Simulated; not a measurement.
Results of a calculation; reference values are marked as such.
The ruthenium ion Ru3+, configuration [Ar] 3d10 4s1.5 4p6 4d5 5s0.5 (fractional occupations, a model configuration). Code: a radial shooting solver on a logarithmic mesh with Libxc functionals. Model: scalar-relativistic Kohn-Sham, exchange-only PBE, spin-unpolarised, spherical densities, point nucleus.

Normalised radial functions P(r) = r R(r), r in bohr:

```
   r/bohr * 3s, o 3p, + 4p (the largest magnitude, 1.79, reaches the edge; | marks zero, & curves that meet)
 0.004307                             &    *
 0.005791                             +o    *
 0.007785                             +o     *
  0.01047                             |&      *
  0.01407                             |+o      *
  0.01892                             | + o    *
  0.02544                             | +   o*
   0.0342                             |  +*   o
  0.04598                           * |    +     o
  0.06182                     *       |     +       o
  0.08312               *             |     +       o
   0.1117               *             |   +      o
   0.1502                      *      + o
    0.202                  o     +    |      *
   0.2716       o            +        |                    *
   0.3651   o                  +      |                          *
   0.4909        o                    +                    *
     0.66                  o          |         +*
   0.8874                         o   |  *            +
    1.193                            o|*             +
    1.604                             &        +
    2.157                             &   +
    2.899                             &+
    3.898                             &
    5.241                             &
    7.046                             &
    9.473                             &
    12.74                             &
```

3s: eigenvalue -594.20 eV, 2 radial nodes at r = 0.0425, 0.177 bohr, <r> = 0.403 bohr, 90 % of the charge inside 0.594 bohr. 3p: eigenvalue -486.04 eV, 1 radial node at r = 0.158 bohr, <r> = 0.403 bohr, 90 % of the charge inside 0.608 bohr. 4p: eigenvalue -82.679 eV, 2 radial nodes at r = 0.151, 0.487 bohr, <r> = 1.10 bohr, 90 % of the charge inside 1.62 bohr.

Run time: the run behind this took 0.16 s (wall time) on one thread (processor not recorded).
